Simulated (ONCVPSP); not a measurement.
Bi (Z = 83): ONCV pseudisation with PBE, fully relativistic reference atom.

ONCVPSP 4.0.1 was run on this input:

```
# ATOM AND REFERENCE CONFIGURATION
# atsym  z   nc   nv     iexc    psfile
  Bi 83.00   10    5        4      upf
#
#   n    l    f
    1    0    2.00
    2    0    2.00
    2    1    6.00
    3    0    2.00
    3    1    6.00
    3    2   10.00
    4    0    2.00
    4    1    6.00
    4    2   10.00
    4    3   14.00
    5    0    2.00
    5    1    6.00
    5    2   10.00
    6    0    2.00
    6    1    3.00
#
# PSEUDOPOTENTIAL AND OPTIMIZATION
# lmax
    2
#
#   l,   rc,      ep,       ncon, nbas, qcut
    0    1.55    0.00    4    7   10.10
    1    1.25    0.00    4    7    8.90
    2    1.30    0.00    4    8    6.20
#
# LOCAL POTENTIAL
# lloc, lpopt,  rc(5),   dvloc0
    4    5    1.00    3.00
#
# VANDERBILT-KLEINMAN-BYLANDER PROJECTORs
# l, nproj, debl
    0    2    1.90
    1    3    0.70
    2    2    2.70
#
# MODEL CORE CHARGE
# icmod, fcfact, rcfact
    0    0.00    0.00
#
# LOG DERIVATIVE ANALYSIS
# epsh1, epsh2, depsh
   -7.00    5.00    0.04
#
# OUTPUT GRID
# rlmax, drl
    6.00    0.01
#
# TEST CONFIGURATIONS
# ncnf
    4
# nvcnf
#   n    l    f
    5
    5    0    2.00
    5    1    6.00
    5    2   10.00
    6    0    2.00
    6    1    2.00
#
    5
    5    0    2.00
    5    1    6.00
    5    2   10.00
    6    0    2.00
    6    1    1.00
#
    5
    5    0    2.00
    5    1    6.00
    5    2   10.00
    6    0    2.00
    6    1    0.00
#
    5
    5    0    2.00
    5    1    6.00
    5    2   10.00
    6    0    1.00
    6    1    0.00
#
```

Command:

```bash
oncvpspr.x < Bi.dat > Bi.out
```

Output (shortened: citation, most of the input echo, consistency checks and plot data are left out):

```
ONCVPSP  (Optimized Norm-Conservinng Vanderbilt PSeudopotential)
relativistic version 4.0.1

#   n    l    f        energy (Ha)
    1    0    2.00    -3.3266370D+03
    2    0    2.00    -5.9714547D+02
    2    1    6.00    -4.8836619D+02    -5.7363201D+02
    3    0    2.00    -1.4411846D+02
    3    1    6.00    -1.1442375D+02    -1.3351562D+02
    3    2   10.00    -9.3048295D+01    -9.7094550D+01
    4    0    2.00    -3.3074277D+01
    4    1    6.00    -2.3762082D+01    -2.8466884D+01
    4    2   10.00    -1.5403751D+01    -1.6281602D+01
    4    3   14.00    -5.4956696D+00    -5.6974101D+00
    5    0    2.00    -5.7772052D+00
    5    1    6.00    -3.2760291D+00    -4.1816526D+00
    5    2   10.00    -9.4601086D-01    -1.0561170D+00
    6    0    2.00    -5.2904226D-01
    6    1    3.00    -1.4946851D-01    -2.2005606D-01

Reference configufation results
  iterations    22
  all-electron total energy (Ha)   -2.15814610D+04

Begin loop to  construct optimized pseudo wave functions
and semi-local pseudopoentials for all angular momenta

Calculating optimized projector #   1

 for l=   0

    Fraction of norm inside rc  0.987643
    Optimizing pswf for qcut=  10.11 a_B^-1,  ecut=  51.08 Ha
    Residual kinetic energy error=  1.01D-07 Ha

    Energy error per electron        Cutoff
         Ha          eV             Ha
         0.01000     0.27211       24.58
         0.00100     0.02721       31.97
         0.00010     0.00272       37.82
         0.00001     0.00027       42.49

Calculating optimized projector #   2

 for l=   0

    Fraction of norm inside rc  0.181816
    Optimizing pswf for qcut=  10.11 a_B^-1,  ecut=  51.08 Ha
    Residual kinetic energy error=  1.61D-07 Ha

    Energy error per electron        Cutoff
         Ha          eV             Ha
         0.01000     0.27211       23.76
         0.00100     0.02721       32.15
         0.00010     0.00272       38.72
         0.00001     0.00027       43.73

   Wellstate for l =  1  n =  7 kap= -2
     eigenvalue =   0.5505
     asymptotic potential =   1.0505
     half-point radius =  5.4735

Calculating optimized projector #   1

 for l=   1

    Fraction of norm inside rc  0.816826
    Optimizing pswf for qcut=   8.89 a_B^-1,  ecut=  39.54 Ha
    Residual kinetic energy error=  4.32D-04 Ha

    Energy error per electron        Cutoff
         Ha          eV             Ha
         0.01000     0.27211       28.17
         0.00100     0.02721       36.51
         0.00010     0.00272       81.82
         0.00001     0.00027      103.14

Calculating optimized projector #   2

 for l=   1

    Fraction of norm inside rc  0.032268
    Optimizing pswf for qcut=   8.89 a_B^-1,  ecut=  39.54 Ha
    Residual kinetic energy error=  1.05D-04 Ha

    Energy error per electron        Cutoff
         Ha          eV             Ha
         0.01000     0.27211       11.79
         0.00100     0.02721       31.13
         0.00010     0.00272       39.74
         0.00001     0.00027       70.93

Calculating optimized projector #   3

 for l=   1

    Fraction of norm inside rc  0.025478
    Optimizing pswf for qcut=   8.89 a_B^-1,  ecut=  39.54 Ha
    Residual kinetic energy error=  1.14D-04 Ha

    Energy error per electron        Cutoff
         Ha          eV             Ha
         0.01000     0.27211       11.88
         0.00100     0.02721       31.42
         0.00010     0.00272       40.00
         0.00001     0.00027       65.76

   Wellstate for l =  1  n =  7 kap=  1
     eigenvalue =   0.4799

Calculating optimized projector #   1

 for l=   1

    Fraction of norm inside rc  0.889977
    Optimizing pswf for qcut=   8.89 a_B^-1,  ecut=  39.54 Ha
    Residual kinetic energy error=  3.22D-04 Ha

    Energy error per electron        Cutoff
         Ha          eV             Ha
         0.01000     0.27211       17.41
         0.00100     0.02721       34.73
         0.00010     0.00272       79.07
         0.00001     0.00027      102.63

Calculating optimized projector #   2

 for l=   1

    Fraction of norm inside rc  0.040499
    Optimizing pswf for qcut=   8.89 a_B^-1,  ecut=  39.54 Ha
    Residual kinetic energy error=  1.68D-04 Ha

    Energy error per electron        Cutoff
         Ha          eV             Ha
         0.01000     0.27211       14.15
         0.00100     0.02721       30.82
         0.00010     0.00272       42.82
         0.00001     0.00027      103.48

Calculating optimized projector #   3

 for l=   1

    Fraction of norm inside rc  0.025733
    Optimizing pswf for qcut=   8.89 a_B^-1,  ecut=  39.54 Ha
    Residual kinetic energy error=  1.36D-04 Ha

    Energy error per electron        Cutoff
         Ha          eV             Ha
         0.01000     0.27211       13.64
         0.00100     0.02721       29.39
         0.00010     0.00272       40.95
         0.00001     0.00027       71.57

   Wellstate for l =  2  n =  7 kap= -3
     eigenvalue =   1.7540
     asymptotic potential =   2.2540
     half-point radius =  3.8815

Calculating optimized projector #   1

 for l=   2

    Fraction of norm inside rc  0.603860
    Optimizing pswf for qcut=   6.19 a_B^-1,  ecut=  19.14 Ha
    Residual kinetic energy error=  1.35D-02 Ha

    Energy error per electron        Cutoff
         Ha          eV             Ha
         0.01000     0.27211       19.92
         0.00100     0.02721       43.23
         0.00010     0.00272      123.32
         0.00001     0.00027      142.45

Calculating optimized projector #   2

 for l=   2

    Fraction of norm inside rc  0.056780
    Optimizing pswf for qcut=   6.19 a_B^-1,  ecut=  19.14 Ha
    Residual kinetic energy error=  5.90D-03 Ha

    Energy error per electron        Cutoff
         Ha          eV             Ha
         0.01000     0.27211       17.86
         0.00100     0.02721       23.30
         0.00010     0.00272       45.42
         0.00001     0.00027      153.37

   Wellstate for l =  2  n =  7 kap=  2
     eigenvalue =   1.6439

Calculating optimized projector #   1

 for l=   2

    Fraction of norm inside rc  0.640590
    Optimizing pswf for qcut=   6.19 a_B^-1,  ecut=  19.14 Ha
    Residual kinetic energy error=  2.11D-02 Ha

    Energy error per electron        Cutoff
         Ha          eV             Ha
         0.01000     0.27211       21.17
         0.00100     0.02721       72.06
         0.00010     0.00272      131.47
         0.00001     0.00027      149.29

Calculating optimized projector #   2

 for l=   2

    Fraction of norm inside rc  0.055064
    Optimizing pswf for qcut=   6.19 a_B^-1,  ecut=  19.14 Ha
    Residual kinetic energy error=  8.52D-03 Ha

    Energy error per electron        Cutoff
         Ha          eV             Ha
         0.01000     0.27211       18.74
         0.00100     0.02721       24.77
         0.00010     0.00272       65.75
         0.00001     0.00027      166.30

Construct Vanderbilt / Kleinmman-Bylander projectors

B matrix Hermiticity error, ll=  0  kap= -1
   1   2    1.4224D-03

  Orthonormal projector coefficients  1.7669E+01  2.6167E+00

B matrix Hermiticity error, ll=  1  kap= -2
   1   2    4.9448D-04
   1   3   -5.5679D-04
   2   3    2.8181D-05

  Orthonormal projector coefficients  3.9935E+02  1.4237E+01  2.4443E+00

B matrix Hermiticity error, ll=  1  kap=  1
   1   2    7.8596D-04
   1   3   -7.4051D-04
   2   3    3.4933D-05

  Orthonormal projector coefficients -1.5957E+02  1.2928E+01  2.3856E+00

B matrix Hermiticity error, ll=  2  kap= -3
   1   2   -4.0907D-04

  Orthonormal projector coefficients  8.2545E+00  1.9398E+00

B matrix Hermiticity error, ll=  2  kap=  2
   1   2   -4.3793D-04

  Orthonormal projector coefficients  8.8843E+00  3.1073E+00

 Orthonormal scalar projector coefficients, l =  1
  2.1538E+02  1.2966E+01  2.4591E+00 -1.5575E+00  1.3576E-02  3.3641E-03

 Orthonormal spin-orbit projector coefficients, l =  1
  3.6995E+02  3.0976E+00  1.1687E+00 -7.8787E-01  1.2484E-01 -2.9669E-02

 Orthonormal scalar projector coefficients, l =  2
  8.4451E+00  2.4316E+00  3.3424E-02  3.0735E-03

 Orthonormal spin-orbit projector coefficients, l =  2
 -9.1687E-01  2.0656E-01 -7.4803E-02  6.6181E-02

Pseudoatom total energy -215.707736

Diagnostic tests using Vanderbilt-Kleinman-Bylander pseudopotentials
  relativistic with J = L +/- 1/2 projectors

   l  kap   rcore       rmatch      e in        delta e    norm test   slope test

   0  -1   1.5541243   1.6013109  -5.7772052   0.0000087   1.0003786   1.0003377
   0  -1   1.5541243   1.6013109  -0.5290423   0.0000043   1.0000626   1.0000435

   1  -2   1.2530213   1.2910657  -3.2760291  -0.0000262   1.0002780   1.0003164
   1   1   1.2530213   1.2910657  -4.1816526   0.0000064   1.0003347   1.0003371
   1  -2   1.2530213   1.2910657  -0.1494685   0.0000094   1.0001234   1.0001024
   1   1   1.2530213   1.2910657  -0.2200561   0.0000340   1.0001663   1.0001468
   1  -2   1.2530213   1.2910657   0.5505315   0.0000651   1.0006909   1.0006909
   1   1   1.2530213   1.2910657   0.4987717   0.0001293   1.0006871   1.0006871

   2  -3   1.3066050   1.3462763  -0.9460109  -0.0000229   1.0001734   1.0002444
   2   2   1.3066050   1.3462763  -1.0561170   0.0000289   1.0001934   1.0001835
   2  -3   1.3066050   1.3462763   1.7539891   0.0000282   1.0005512   1.0005512
   2   2   1.3066050   1.3462763   1.7356649   0.0000418   1.0005650   1.0005650

Diagnostic tests using Vanderbilt-Kleinman-Bylander pseudopotentials
  relativistic with scalar and spin-orbit non-local projectors

   l  kap   rcore       rmatch      e in        delta e    norm test   slope test

   0  -1   1.5541243   1.6013109  -5.7772052   0.0000087   1.0003786   1.0003377
   0  -1   1.5541243   1.6013109  -0.5290423   0.0000043   1.0000626   1.0000435

   1  -2   1.2530213   1.2910657  -3.2760291  -0.0241170   1.0013921   0.9941465
   1   1   1.2530213   1.2910657  -4.1816526   0.0403507   0.9993145   1.0076660
   1  -2   1.2530213   1.2910657  -0.1494685  -0.0005376   0.9880845   0.9984625
   1   1   1.2530213   1.2910657  -0.2200561   0.0004052   1.0032125   1.0005911
   1  -2   1.2530213   1.2910657   0.5505315  -0.0125344   0.9977048   0.9977048
   1   1   1.2530213   1.2910657   0.4987717   0.0035748   1.0036533   1.0036533

   2  -3   1.3066050   1.3462763  -0.9460109  -0.0002683   1.0001366   0.9999092
   2   2   1.3066050   1.3462763  -1.0561170  -0.0002124   1.0001584   0.9999067
   2  -3   1.3066050   1.3462763   1.7539891  -0.0000366   1.0005048   1.0005048
   2   2   1.3066050   1.3462763   1.7356649   0.0000079   1.0005290   1.0005290

Ghost test for J = L + 1/2

 Testing for bound ghosts
   n   l    E NL Schr. Eq   E Basis Diag.   E Cutoff

   1   0       -5.777197       -5.777193     79.50
   2   0       -0.529038       -0.516170     79.50

   2   1       -3.276055       -3.276038    193.74
   3   1       -0.149459        0.085879    193.74

   3   2       -0.946034       -0.944351    201.82

 Testing for highly-localized positive-energy ghosts
       l    <radius>/rc     E Basis Diag.   E Cutoff

       0        0.549464        6.349261     79.50  WARNING - GHOST(+)

       1        0.317883      489.359407    193.74  WARNING - GHOST(+)

Ghost test for J = L - 1/2

 Testing for bound ghosts
   n   l    E NL Schr. Eq   E Basis Diag.   E Cutoff

   1   0       -5.777197       -5.777193     79.50
   2   0       -0.529038       -0.516170     79.50

       1                      -83.288430    193.74  WARNING - GHOST(-)
   2   1       -4.181646       -4.181642    193.74
   3   1       -0.220022       -0.063083    193.74

   3   2       -1.056088       -1.054952    201.82

 Testing for highly-localized positive-energy ghosts
       l    <radius>/rc     E Basis Diag.   E Cutoff

       0        0.549464        6.349261     79.50  WARNING - GHOST(+)

       1        0.632322       44.191252    193.74  WARNING - GHOST(+)

Test configuration 0

   n   l kap    f        eae           eps        diff
   1   0  -1  2.0000-3326.63700180
   2   0  -1  2.0000 -597.14546736
   2   1  -2  4.0000 -488.36618613
   2   1   1  2.0000 -573.63201340
   3   0  -1  2.0000 -144.11845546
   3   1  -2  4.0000 -114.42374614
   3   1   1  2.0000 -133.51561521
   3   2  -3  6.0000  -93.04829545
   3   2   2  4.0000  -97.09455010
   4   0  -1  2.0000  -33.07427674
   4   1  -2  4.0000  -23.76208175
   4   1   1  2.0000  -28.46688379
   4   2  -3  6.0000  -15.40375109
   4   2   2  4.0000  -16.28160243
   4   3  -4  8.0000   -5.49566959
   4   3   3  6.0000   -5.69741015
   5   0  -1  2.0000   -5.77720525   -5.77719655    8.69E-06
   5   1  -2  4.0000   -3.27602907   -3.27605525   -2.62E-05
   5   1   1  2.0000   -4.18165258   -4.18164622    6.35E-06
   5   2  -3  6.0000   -0.94601086   -0.94603379   -2.29E-05
   5   2   2  4.0000   -1.05611699   -1.05608809    2.89E-05
   6   0  -1  2.0000   -0.52904226   -0.52903801    4.25E-06
   6   1  -2  2.0000   -0.14946851   -0.14945907    9.44E-06
   6   1   1  1.0000   -0.22005606   -0.22002208    3.40E-05

    Total energies and differences
      AE_ref= -2.15814610E+04  AE_tst= -2.15814610E+04  dif=  0.00E+00
      PS_ref= -2.15707736E+02  PS_tst= -2.15707736E+02  dif=  5.68E-13
      PSP excitation error= -5.68E-13

Test configuration 1

   n   l kap    f        eae           eps        diff
   1   0  -1  2.0000-3326.93969248
   2   0  -1  2.0000 -597.44705374
   2   1  -2  4.0000 -488.66781781
   2   1   1  2.0000 -573.93378454
   3   0  -1  2.0000 -144.41972600
   3   1  -2  4.0000 -114.72501592
   3   1   1  2.0000 -133.81691415
   3   2  -3  6.0000  -93.34953382
   3   2   2  4.0000  -97.39579642
   4   0  -1  2.0000  -33.37537874
   4   1  -2  4.0000  -24.06315356
   4   1   1  2.0000  -28.76798664
   4   2  -3  6.0000  -15.70478510
   4   2   2  4.0000  -16.58264910
   4   3  -4  8.0000   -5.79665754
   4   3   3  6.0000   -5.99840493
   5   0  -1  2.0000   -6.07770773   -6.07791406   -2.06E-04
   5   1  -2  4.0000   -3.57650245   -3.57655901   -5.66E-05
   5   1   1  2.0000   -4.48215575   -4.48223043   -7.47E-05
   5   2  -3  6.0000   -1.24499164   -1.24498594    5.70E-06
   5   2   2  4.0000   -1.35545845   -1.35540338    5.51E-05
   6   0  -1  2.0000   -0.80998988   -0.80999088   -9.98E-07
   6   1  -2  1.3333   -0.39778720   -0.39776866    1.85E-05
   6   1   1  0.6667   -0.48257537   -0.48253085    4.45E-05

    Total energies and differences
      AE_ref= -2.15814610E+04  AE_tst= -2.15811648E+04  dif=  2.96E-01
      PS_ref= -2.15707736E+02  PS_tst= -2.15411569E+02  dif=  2.96E-01
      PSP excitation error=  2.21E-05

Test configuration 2

   n   l kap    f        eae           eps        diff
   1   0  -1  2.0000-3327.29223265
   2   0  -1  2.0000 -597.79749461
   2   1  -2  4.0000 -489.01834199
   2   1   1  2.0000 -574.28457384
   3   0  -1  2.0000 -144.76950902
   3   1  -2  4.0000 -115.07479425
   3   1   1  2.0000 -134.16675521
   3   2  -3  6.0000  -93.69926502
   3   2   2  4.0000  -97.74554531
   4   0  -1  2.0000  -33.72476179
   4   1  -2  4.0000  -24.41246168
   4   1   1  2.0000  -29.11737037
   4   2  -3  6.0000  -16.05401320
   4   2   2  4.0000  -16.93190690
   4   3  -4  8.0000   -6.14578273
   4   3   3  6.0000   -6.34754648
   5   0  -1  2.0000   -6.42562074   -6.42629532   -6.75E-04
   5   1  -2  4.0000   -3.92410138   -3.92424264   -1.41E-04
   5   1   1  2.0000   -4.82997752   -4.83024989   -2.72E-04
   5   2  -3  6.0000   -1.58943755   -1.58938633    5.12E-05
   5   2   2  4.0000   -1.70057923   -1.70048451    9.47E-05
   6   0  -1  2.0000   -1.12665083   -1.12667880   -2.80E-05
   6   1  -2  0.6667   -0.67907646   -0.67905198    2.45E-05
   6   1   1  0.3333   -0.77877027   -0.77872247    4.78E-05

    Total energies and differences
      AE_ref= -2.15814610E+04  AE_tst= -2.15805979E+04  dif=  8.63E-01
      PS_ref= -2.15707736E+02  PS_tst= -2.14844735E+02  dif=  8.63E-01
      PSP excitation error=  5.30E-05

Test configuration 3

   n   l kap    f        eae           eps        diff
   1   0  -1  2.0000-3327.68445185
   2   0  -1  2.0000 -598.18649682
   2   1  -2  4.0000 -489.40746743
   2   1   1  2.0000 -574.67410440
   3   0  -1  2.0000 -145.15745189
   3   1  -2  4.0000 -115.46272643
   3   1   1  2.0000 -134.55479026
   3   2  -3  6.0000  -94.08713695
   3   2   2  4.0000  -98.13344666
   4   0  -1  2.0000  -34.11202214
   4   1  -2  4.0000  -24.79959215
   4   1   1  2.0000  -29.50463073
   4   2  -3  6.0000  -16.44101438
   4   2   2  4.0000  -17.31895827
   4   3  -4  8.0000   -6.53261380
   4   3   3  6.0000   -6.73440547
   5   0  -1  2.0000   -6.81034725   -6.81178480   -1.44E-03
   5   1  -2  4.0000   -4.30806128   -4.30835323   -2.92E-04
   5   1   1  2.0000   -5.21446333   -5.21507319   -6.10E-04
   5   2  -3  6.0000   -1.96825245   -1.96813821    1.14E-04
   5   2   2  4.0000   -2.08040566   -2.08025831    1.47E-04
   6   0  -1  2.0000   -1.46897436   -1.46905996   -8.56E-05
   6   1  -2  0.0000   -0.98464548   -0.98464548    0.00E+00
   6   1   1  0.0000   -1.09985795   -1.09985795    0.00E+00

    Total energies and differences
      AE_ref= -2.15814610E+04  AE_tst= -2.15797320E+04  dif=  1.73E+00
      PS_ref= -2.15707736E+02  PS_tst= -2.13978864E+02  dif=  1.73E+00
      PSP excitation error=  8.44E-05

Test configuration 4

   n   l kap    f        eae           eps        diff
   1   0  -1  2.0000-3328.17535573
   2   0  -1  2.0000 -598.67119654
   2   1  -2  4.0000 -489.89216089
   2   1   1  2.0000 -575.15940615
   3   0  -1  2.0000 -145.64109113
   3   1  -2  4.0000 -115.94632547
   3   1   1  2.0000 -135.03851971
   3   2  -3  6.0000  -94.57058485
   3   2   2  4.0000  -98.61691720
   4   0  -1  2.0000  -34.59474623
   4   1  -2  4.0000  -25.28201558
   4   1   1  2.0000  -29.98732382
   4   2  -3  6.0000  -16.92315740
   4   2   2  4.0000  -17.80120280
   4   3  -4  8.0000   -7.01446758
   4   3   3  6.0000   -7.21631311
   5   0  -1  2.0000   -7.28821814   -7.29173958   -3.52E-03
   5   1  -2  4.0000   -4.78339470   -4.78424478   -8.50E-04
   5   1   1  2.0000   -5.69150419   -5.69337704   -1.87E-03
   5   2  -3  6.0000   -2.43140203   -2.43116280    2.39E-04
   5   2   2  4.0000   -2.54567575   -2.54546011    2.16E-04
   6   0  -1  1.0000   -1.87005256   -1.87038664   -3.34E-04
   6   1  -2  0.0000   -1.34103448   -1.34103448    0.00E+00
   6   1   1  0.0000   -1.47502514   -1.47502514    0.00E+00

    Total energies and differences
      AE_ref= -2.15814610E+04  AE_tst= -2.15780639E+04  dif=  3.40E+00
      PS_ref= -2.15707736E+02  PS_tst= -2.12310530E+02  dif=  3.40E+00
      PSP excitation error= -1.17E-04
```

Note: ghosts flagged at negative energy: p1/2 at -2266.4 eV; GHOST(+) flagged for s at 172.8 eV. A true bound ghost makes a file unfit for plane-wave use.

The run took about 6 s on one core of a shared server CPU.
